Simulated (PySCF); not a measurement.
Family: (BN)n clusters. Isolated molecules, 0 K electronic values unless said otherwise. Each species was relaxed from one start; no search for lower structures was made at this level. Multiplicities of some members were assumed. All members: neutral, multiplicity 1. Level: B3LYP-D3(BJ)/def2-SVP // PBE0-D3(BJ)/def2-SVP (PySCF), beside PBE-D3(BJ)/def2-SVP // PBE0-D3(BJ)/def2-SVP (PySCF) at the same geometries. B3LYP has the VWN-RPA correlation part, as in Gaussian.  A name that tells of a start says where the relaxation began, not where it ended. Orbital energies are measured against the vacuum level.

| species | HOMO, PBE (eV) | HOMO, B3LYP-D3(BJ) (eV) |
|---|---|---|
| B4N4 cluster started as a cube | -7.81 | -8.86 |
| B3N3 cluster started as a six-membered ring | -7.58 | withheld |
| B9N9 cluster started as three stacked hexagons | -7.19 | -8.22 |
| B6N6 cluster started as a hexagonal prism | -7.17 | -8.22 |
| B12N12 cluster started as a cage of squares and hexagons | -6.94 | -7.96 |

Fit y = a + b·x, y being the HOMO at the first level, to the 4 complete rows by least squares, with x = the PBE value in eV. Give a, b and the rms residual, and predict the withheld value.

Means of the 4 rows: x̄ = -7.2775, ȳ = -8.315 eV. Σ(x − x̄)² = 0.41667 and Σ(x − x̄)(y − ȳ) = 0.42855, so b = 1.029 and a = ȳ − b·x̄ = -0.826 eV. The rms residual is 0.009 eV. At x = -7.58 the line gives -8.63 eV. The run for B3N3 cluster started as a six-membered ring gave -8.57 eV, so the line is off by 0.06 eV, more than twice the rms residual.

Codes: PySCF.
